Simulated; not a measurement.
Results of a calculation; reference values are marked as such.
Ionisation ladder of ytterbium, from Yb I to Yb XXII. Each ion is in the ground configuration listed by NIST, and IE = E(next ion) - E(this ion). Level of theory: non-relativistic Kohn-Sham, LDA (Slater exchange, Perdew-Wang correlation), spin-unpolarised, spherical densities, point nucleus; relativity is left out, which matters for an element this heavy (a radial shooting solver on a logarithmic mesh with Libxc functionals).

species            configuration  IE, Delta-SCF (eV)  -e(HOMO) (eV)  HOMO  <r> HOMO (bohr)  IE, NIST (eV)       kind  error (eV)
Yb I               [Xe] 4f14 6s2               6.200          3.729    6s             4.19          6.254       exp.      -0.054
Yb II              [Xe] 4f14 6s1              11.425          8.777    6s             3.78         12.179       exp.      -0.754
Yb III                 [Xe] 4f14              31.419         21.868    4f            0.742          25.05  semi-emp.      +6.366
Yb IV                  [Xe] 4f13              52.305         41.440    4f            0.703          43.61  semi-emp.      +8.695
Yb V                   [Xe] 4f12              79.558         63.559    4f            0.673              -                      -
Yb VI     [Kr] 4d10 4f12 5s2 5p5              95.435         80.983    4f            0.666             99     theory      -3.565
Yb VII    [Kr] 4d10 4f12 5s2 5p4              111.83         99.159    4f            0.660            117     theory        -5.2
Yb VIII   [Kr] 4d10 4f12 5s2 5p3              128.70         118.04    4f            0.654            135     theory        -6.3
Yb IX     [Kr] 4d10 4f12 5s2 5p2              145.99         137.28    5p             1.27            163     theory       -17.0
Yb X      [Kr] 4d10 4f12 5s2 5p1              163.65         154.76    5p             1.25            182     theory       -18.4
Yb XI         [Kr] 4d10 4f12 5s2              193.34         178.49    4f            0.635            209     theory       -15.7
Yb XII        [Kr] 4d10 4f11 5s2              224.13         208.47    4f            0.616            244     theory       -19.9
Yb XIII       [Kr] 4d10 4f10 5s2              252.67         240.06    4f            0.599            279     theory       -26.3
Yb XIV        [Kr] 4d10 4f10 5s1              272.83         262.75    5s             1.09            301     theory       -28.2
Yb XV             [Kr] 4d10 4f10              305.15         287.98    4f            0.588            324     theory       -18.8
Yb XVI             [Kr] 4d10 4f9              340.45         322.57    4f            0.573            360     theory       -19.5
Yb XVII            [Kr] 4d10 4f8              377.13         358.56    4f            0.560            396     theory       -18.9
Yb XVIII           [Kr] 4d10 4f7              415.13         395.91    4f            0.547            431     theory       -15.9
Yb XIX             [Kr] 4d10 4f6              454.43         434.57    4f            0.535            469     theory       -14.6
Yb XX              [Kr] 4d10 4f5              494.97         474.49    4f            0.525            505     theory       -10.0
Yb XXI             [Kr] 4d10 4f4              536.74         515.65    4f            0.514            540     theory        -3.3
Yb XXII            [Kr] 4d10 4f3              579.70         558.02    4f            0.505            580     theory        -0.3

Reference values: NIST Atomic Spectra Database (exp. = measured, semi-emp. = semi-empirical, theory = theoretical value adopted there). Errors are taken from the NIST values before rounding. The ionisation energy per charge of the ion left behind rises most, in proportion, at Yb III ([Xe] 4f14), from 5.713 to 10.473 eV. Against the entries that are not theoretical the mean signed error is +9.6 % and the largest +25.4 %. Relativity is left out here, which matters for elements this heavy. Spin polarisation and multiplet splitting are left out, so open shells lie too high by an amount that depends on their filling.

Beside tabulated values, note that spin-unpolarised runs miss the spin-polarisation part of the exchange energy of open shells. No tabulated value is given for the 4+ ions of Nd, Pm and Eu to Yb, where it belongs to another shell than the one emptied here.

Time and hardware: 23 timed runs behind this needed 0.08 to 0.13 s of wall time each (median 0.1 s), on one thread (processor not recorded).
